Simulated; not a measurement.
Ideal-gas functions of AlBH5Sb, SMILES `[BH2][AlH][SbH2]` at 600 K and 1 bar, from a frequency run at PBE0-D4/def2-TZVP.

Molar mass 164.59 g/mol, point group C1 (symmetry number 1), electronic degeneracy 1, moments of inertia 36.708, 310.034, 336.988 u Å². Harmonic wavenumbers (cm⁻¹, unscaled): 75, 89, 213, 270, 337, 370, 416, 551, 561, 602, 828, 847, 1140, 1894, 1948, 1957, 2557, 2634.

Use S(trans) = R[1.5 ln M + 2.5 ln T − 1.1517]; rotational temperatures θ = 24.2544 K / I; S(rot) = R[ln(√π/σ · √(T³/θAθBθC)) + 1.5]; for each mode x = 1.438777 ν̃/T, S = R[x/(eˣ − 1) − ln(1 − e⁻ˣ)] and H = RT x/(eˣ − 1); 1 cm⁻¹ = 0.0119627 kJ/mol; R = 8.31446 J/(mol·K).

Q: By hand: the entropy, in J/(mol·K).

A: Translation 187.0. Rotation: θ = 0.6607, 0.0782, 0.072 K, giving 120.3. Vibration, mode by mode: 22.59, 21.17, 13.99, 12.07, 10.31, 9.58, 8.67, 6.58, 6.45, 5.95, 3.86, 3.72, 2.14, 0.50, 0.45, 0.44, 0.13, 0.11, in all 128.7. Electronic 0.0. Sum 436.0 J/(mol·K).

Q: By hand: H − E and G − E in kJ/mol, counted from the electronic energy.

A: Zero-point energy ½ × 17289 × 0.0119627 = 103.4; thermal vibration 37.5; translation, rotation and pV give 4 RT = 20.0. H − E = 160.9 kJ/mol, and G − E = 160.9 − 600 × 436.0/1000 = -100.7 kJ/mol.

Vibration gives 30 % of the entropy, 43.8 J/(mol·K) of it from the modes under 150 cm⁻¹: soft modes count most, and the harmonic formula is weakest for them. The sum counts one conformer and one mirror image; others add a mixing term.

Wall times of runs on this molecule (8 atoms): PBE0-D4/def2-TZVP relaxation, 59 s; PBE0-D4/def2-TZVP vibrational analysis, 2 min. They ran on 2 threads of Arm Neoverse V1. The hosts were shared, and the program was a development build.
